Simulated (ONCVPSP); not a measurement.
Building the ONCV potential for francium (LDA (Perdew-Wang 92), non-relativistic).

- Element: francium (Fr)
- Generator: ONCVPSP 4.0.1
- Type: optimised norm-conserving Vanderbilt (ONCV)
- Functional: LDA (Perdew-Wang 92)
- Relativity: non-relativistic
- Frozen core: [Xe] 4f14 5d10
- Valence charge: 9
- Reference configuration: 6s2 6p6 7s1
- Partial waves: 6s+7s: rc 3.35 bohr, ncon 4, nbas 7, qcut 3.1 1/bohr, 2 projectors; 6p: rc 2.70 bohr, ncon 4, nbas 8, qcut 5.1 1/bohr, 2 projectors, debl 1.6 Ha; d scattering state at 0.13 Ha: rc 2.70 bohr, ncon 4, nbas 7, qcut 3.9 1/bohr, local
- Local potential: the d channel
- Core correction: none

In the d channel the program set the typed energies aside and used 0.050 Ha.

All-electron outer shells of the reference configuration (LDA (PZ), non-relativistic, ld1.x):

| shell | level (eV) | outermost node (bohr) | outermost maximum (bohr) |
| --- | --- | --- | --- |
| 6s | -22.90 | 0.99 | 1.77 |
| 6p | -12.68 | 1.05 | 2.01 |
| 7s | -2.08 | 2.38 | 5.12 |

**Question.** Estimate the cutoffs (Ha) at which the residual kinetic energy of the hardest occupied pseudo-wave falls to 1 and 0.1 mHa per electron.

**Answer.** 8.0 Ha and 9.9 Ha.

**Question.** Does the potential have ghost states?

**Answer.** No bound ghost flagged; no localised positive-energy state flagged.

**Question.** Which valence shell sets the plane-wave cutoff?

**Answer.** 6p: 8 Ha for 1 mHa per electron, against 3 Ha for 6s.

**Question.** Tests: 6s2 6p6 7s0; 6s2 6p6 7s0.5; 6s2 6p6 7s0 7p1; 6s1 6p6 7s1. Which has the largest error in its energy relative to the reference configuration, and how large is it?

**Answer.** 6s1 6p6 7s1, with -161 meV (all-electron minus pseudo) on +27.36 eV.

Time and hardware: the ONCVPSP run behind this needed 3.8 s (wall time) on one thread (processor not recorded).
